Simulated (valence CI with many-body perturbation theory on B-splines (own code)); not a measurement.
The numbers below are computed, except where a source is named.
Energy levels of Ac58+

Method: configuration interaction combined with many-body perturbation theory (CI+MBPT): three valence electrons over a frozen Dirac-Fock core [Ar] 3d10, radial functions for each j: 11 s, 11 p, 10 d, 8 f, 5 g, 2 h, with the one-electron correlation potential Σ1 (screened to all orders), the two-electron term Σ2, the three-electron term Σ3, Breit, model QED; selected single and double excitations, second order for the rest, scaled by the run's own slope (own B-spline code, finite nucleus).

The last digits are not significant, and no measured levels were compared; by estimate large intervals hold to a few tenths of a per cent, small ones and those within an open d or f shell to about a per cent.

Levels 1 to 45 of 171, with energies above the lowest level, (4s^2 4p1/2) J=1/2. "Leading %" is the weight of the configuration and term that name the level; weights of strongly mixed levels are sums over their largest components and can fall short. In the jj column 3d3/2^4 stands for four electrons in 3d with j = 3/2.

```csv
No.,Configuration,Term,J,E (eV),Leading %,Second component,Leading jj,g
1,4s2.4p,2P°,1/2,0.00,100,,4s^2 4p1/2 (100 %),0.654
2,4s.4p2,4P,1/2,138.34,51,31 % 4s.4p2 2S,4s 4p1/2^2 (99 %),2.092
3,4s2.4p,2P°,3/2,264.01,99,,4s^2 4p3/2 (99 %),1.326
4,4s.4p2,4P,3/2,383.92,89,8 % 4s.4p2 2D,4s 4p1/2 4p3/2 (100 %),1.635
5,4s.4p2,2D,5/2,395.31,62,37 % 4s.4p2 4P,4s 4p1/2 4p3/2 (99 %),1.339
6,4s.4p2,2D,3/2,410.60,58,35 % 4s.4p2 2P,4s 4p1/2 4p3/2 (95 %),1.001
7,4s.4p2,2P,1/2,413.01,69,30 % 4s.4p2 4P,4s 4p1/2 4p3/2 (99 %),1.277
8,4s2.4d,2D,3/2,480.77,95,,4s^2 4d3/2 (95 %),0.804
9,4s2.4d,2D,5/2,533.21,98,,4s^2 4d5/2 (98 %),1.199
10,4p3,2P°,3/2,548.14,46,26 % 4p3 2D°,4p1/2^2 4p3/2 (94 %),1.316
11,4s.4p.4d,4F°,3/2,589.97,77,17 % 4s.4p.4d 2D°,4s 4p1/2 4d3/2 (99 %),0.507
12,4s.4p.4d,4F°,5/2,600.56,42,31 % 4s.4p.4d 2F°,4s 4p1/2 4d3/2 (98 %),1.024
13,4s.4p.4d,4D°,1/2,617.46,56,38 % 4s.4p.4d 2P°,4s 4p1/2 4d3/2 (99 %),0.413
14,4s.4p.4d,4D°,3/2,620.26,32,25 % 4s.4p.4d 2P°,4s 4p1/2 4d3/2 (94 %),1.264
15,4s.4p2,4P,5/2,654.90,61,38 % 4s.4p2 2D,4s 4p3/2^2 (99 %),1.439
16,4s.4p.4d,4P°,5/2,655.18,39,31 % 4s.4p.4d 4D°,4s 4p1/2 4d5/2 (99 %),1.361
17,4s.4p.4d,4F°,7/2,663.47,40,36 % 4s.4p.4d 2F°,4s 4p1/2 4d5/2 (98 %),1.238
18,4s.4p.4d,2F°,5/2,671.24,52,21 % 4s.4p.4d 2D°,4s 4p1/2 4d5/2 (98 %),1.033
19,4s.4p.4d,2P°,3/2,673.45,38,35 % 4s.4p.4d 2D°,4s 4p1/2 4d5/2 (94 %),1.110
20,4s.4p2,2S,1/2,676.62,68,19 % 4s.4p2 4P,4s 4p3/2^2 (99 %),1.940
21,4s.4p2,2P,3/2,680.81,60,31 % 4s.4p2 2D,4s 4p3/2^2 (99 %),1.195
22,4p2.4d,2D,3/2,749.75,41,34 % 4p2.4d 4F,4p1/2^2 4d3/2 (99 %),0.780
23,4s2.4f,2F°,5/2,755.37,98,,4s^2 4f5/2 (98 %),0.851
24,4s2.4f,2F°,7/2,772.56,98,,4s^2 4f7/2 (98 %),1.139
25,4p3,4S°,3/2,807.33,53,44 % 4p3 2D°,4p1/2 4p3/2^2 (97 %),1.440
26,4p3,2D°,5/2,808.94,91,,4p1/2 4p3/2^2 (91 %),1.179
27,4p2.4d,2D,5/2,812.74,34,19 % 4p2.4d 4D,4p1/2^2 4d5/2 (97 %),1.191
28,4p3,2P°,1/2,819.06,94,5 % 4s.4p.4d 2P°,4p1/2 4p3/2^2 (94 %),0.657
29,4s.4p.4d,4D°,3/2,865.00,44,36 % 4s.4p.4d 4P°,4s 4p3/2 4d3/2 (99 %),1.293
30,4s.4p.4d,4P°,1/2,865.18,84,14 % 4s.4p.4d 4D°,4s 4p3/2 4d3/2 (99 %),2.253
31,4s.4p.4d,4D°,5/2,865.43,47,22 % 4s.4p.4d 4F°,4s 4p3/2 4d3/2 (95 %),1.239
32,4s.4p.4d,4F°,7/2,870.61,42,37 % 4s.4p.4d 2F°,4s 4p3/2 4d3/2 (94 %),1.233
33,4s.4p.4f,4G,5/2,876.75,65,13 % 4s.4p.4f 4F,4s 4p1/2 4f5/2 (99 %),0.712
34,4s.4p.4f,4G,7/2,885.14,42,25 % 4s.4p.4f 2G,4s 4p1/2 4f5/2 (96 %),1.000
35,4s.4p.4d,2D°,3/2,885.76,62,20 % 4s.4p.4d 4P°,4s 4p3/2 4d3/2 (92 %),0.979
36,4s.4p.4f,2D,5/2,891.03,27,23 % 4s.4p.4f 2F,4s 4p1/2 4f5/2 (96 %),1.057
37,4s.4p.4f,4F,3/2,891.83,50,37 % 4s.4p.4f 2D,4s 4p1/2 4f5/2 (98 %),0.641
38,4s.4p.4d,2F°,5/2,894.08,65,17 % 4s.4p.4d 2D°,4s 4p3/2 4d3/2 (95 %),0.951
39,4s.4p.4d,2P°,1/2,894.30,70,23 % 4s.4p.4d 4D°,4s 4p3/2 4d3/2 (95 %),0.583
40,4s.4p.4f,4D,7/2,895.57,37,26 % 4s.4p.4f 4F,4s 4p1/2 4f7/2 (98 %),1.218
41,4s.4p.4f,2G,9/2,904.54,38,34 % 4s.4p.4f 4G,4s 4p1/2 4f7/2 (99 %),1.186
42,4s.4p.4d,4F°,9/2,905.62,100,,4s 4p3/2 4d5/2 (100 %),1.326
43,4s.4p.4f,2G,7/2,907.65,44,25 % 4s.4p.4f 2F,4s 4p1/2 4f7/2 (98 %),1.061
44,4s.4p.4f,2D,5/2,909.42,40,32 % 4s.4p.4f 2F,4s 4p1/2 4f7/2 (94 %),1.058
45,4s.4p.4d,2D°,5/2,920.43,45,39 % 4s.4p.4d 4P°,4s 4p3/2 4d5/2 (99 %),1.352
```

The ionisation energy to 4s2 1S_0 of the next ion comes out as 3893.8 eV (NIST: 3893 ± 6 eV (theoretical)). All 171 levels together are meant to be complete up to 1426.71 eV.

A run of the calculation behind this took 1.7 min of wall time on one thread of Arm Neoverse V1. The host was shared, so the time is rough.
